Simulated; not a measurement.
Molecular dynamics of ClH$_{5}$OSi$_{2}$

Input file:

```yaml
crystal:
  periodic: [false, false, false]
  atoms:
    - { symbol: Si, position_ang: [0.228432, 0.01574, 0.096408] }
    - { symbol: Cl, position_ang: [-0.425013, 0.600429, 1.961626] }
    - { symbol: H, position_ang: [1.645222, -0.086862, 0.045161] }
    - { symbol: H, position_ang: [-0.341412, 1.018617, -0.807973] }
    - { symbol: O, position_ang: [-0.493702, -1.471457, -0.206112] }
    - { symbol: Si, position_ang: [-1.668985, -2.465506, 0.498577] }
    - { symbol: H, position_ang: [-1.172206, -3.055982, 1.842238] }
    - { symbol: H, position_ang: [-3.016926, -1.843187, 0.751685] }
    - { symbol: H, position_ang: [-1.970017, -3.571377, -0.505092] }
basis:
  gaussian: { orbitals: def2-SVP }
hamiltonian:
  xc: r2scan
  dispersion: d4
md:
  timestep: 2.0
  n_steps: 40
  ensemble: nvt_nose_hoover
  temperature: 700.0
  initial_velocities: maxwell_boltzmann
  seed: 725462
```

Command:

```bash
$ dft run input.yaml --threads 2 --pin off --max-ram 3072MiB --backend cpu --events-out ev --progress --plain --runs-dir out
```

It goes on from the last frame of an earlier run, with new velocities.

Output, in part (step lines, the closing report, with atoms numbered from 0):

```
md step     0: t =     0.00 fs  T =   700.0 K  F+E_penalty+E_count = -30395.73936419 eV  E_kin = 0.633374 eV  conserved = -30395.10599020 eV  (25 SCF iters)
[... lines left out ...]
Total energy: -30395.39710495 eV, -1117.0102408667 hartree
Atom 0 at     0.317368    -0.096083     0.112387 Å, force     0.482558    -0.232986     0.139379 eV/Å
Atom 1 at    -0.482370     0.616335     1.954515 Å, force     0.713796     0.153434    -0.664232 eV/Å
Atom 2 at     1.657465    -0.881790     0.327714 Å, force    -0.905691     0.887292     0.017992 eV/Å
Atom 3 at     0.464063     0.964090    -1.013592 Å, force    -0.207361    -0.639420     1.009106 eV/Å
Atom 4 at    -0.834750    -1.204555    -0.273732 Å, force     0.600190    -0.349531    -0.424303 eV/Å
Atom 5 at    -1.534955    -2.496911     0.527203 Å, force    -2.183803     1.053887    -1.268536 eV/Å
Atom 6 at    -1.078988    -2.684264     1.871860 Å, force     0.746541    -0.362395     0.892626 eV/Å
Atom 7 at    -2.976403    -2.081604     0.578088 Å, force     0.023361    -0.028052     0.389983 eV/Å
Atom 8 at    -1.703469    -3.660272    -0.357484 Å, force     0.730410    -0.482228    -0.092015 eV/Å
Dipole moment:     0.271187    -0.144243    -0.123737 e Å
```

The steps, from the saved trajectory:

| time (fs) | T (K) | potential energy less start (eV) | conserved less start (meV/atom) |
| --- | --- | --- | --- |
| 0 | 700 | 0.000 | 0.00 |
| 2 | 604 | 0.093 | 0.72 |
| 4 | 360 | 0.336 | 3.18 |
| 6 | 284 | 0.410 | 3.74 |
| 8 | 416 | 0.262 | 0.51 |
| 10 | 398 | 0.279 | 0.47 |
| 12 | 313 | 0.393 | 4.65 |
| 14 | 505 | 0.186 | 0.75 |
| 16 | 633 | 0.066 | 0.11 |
| 18 | 525 | 0.181 | 1.99 |
| 20 | 434 | 0.280 | 3.79 |
| 22 | 549 | 0.155 | 1.25 |
| 24 | 572 | 0.118 | -0.75 |
| 26 | 371 | 0.347 | 4.35 |
| 28 | 404 | 0.297 | 1.98 |
| 30 | 531 | 0.168 | 0.23 |
| 32 | 455 | 0.251 | 1.64 |
| 34 | 345 | 0.371 | 3.65 |
| 36 | 429 | 0.283 | 2.13 |
| 38 | 508 | 0.187 | -0.76 |
| 40 | 334 | 0.384 | 3.32 |
| 42 | 318 | 0.398 | 3.03 |
| 44 | 499 | 0.214 | 0.49 |
| 46 | 525 | 0.201 | 1.39 |
| 48 | 467 | 0.274 | 3.25 |
| 50 | 542 | 0.204 | 2.62 |
| 52 | 649 | 0.083 | -0.43 |
| 54 | 487 | 0.254 | 1.77 |
| 56 | 344 | 0.407 | 4.09 |
| 58 | 445 | 0.289 | 0.78 |
| 60 | 448 | 0.295 | 1.30 |
| 62 | 359 | 0.399 | 3.58 |
| 64 | 452 | 0.318 | 3.50 |
| 66 | 690 | 0.076 | 0.02 |
| 68 | 672 | 0.100 | 0.19 |
| 70 | 520 | 0.285 | 4.84 |
| 72 | 613 | 0.170 | 0.70 |
| 74 | 602 | 0.185 | 0.63 |
| 76 | 382 | 0.410 | 3.00 |
| 78 | 270 | 0.530 | 4.76 |
| 80 | 451 | 0.342 | 1.64 |

All steps were run. The conserved energy stayed within 4.9 meV per atom of its start (net change 1.6 meV per atom), so there is no drift, though single steps change it by up to 46 meV in the whole system, a sign of fast motions only just resolved. The mean temperature of the second half is 32 % below the set value. A step of 2 fs is long for free X–H stretches (periods near 10 fs) and can bias their spread and the temperature. A run of 0.08 ps of so small a system gives no equilibrium averages.

The same pairs are bonded in the first frame and the last. Pairs count as bonded within 1.25 times the sum of covalent radii (0.12 Å more for H–H).

Last frame:

```xyz
9
Properties=species:S:1:pos:R:3
Si 0.317 -0.096 0.112
Cl -0.482 0.616 1.954
H 1.657 -0.882 0.328
H 0.464 0.964 -1.014
O -0.835 -1.205 -0.274
Si -1.535 -2.497 0.527
H -1.079 -2.684 1.872
H -2.976 -2.082 0.578
H -1.704 -3.660 -0.357
```

The run took 2.2 min on 2 threads of Arm Neoverse V1, with other jobs on the host, peak memory 0.14 GiB.
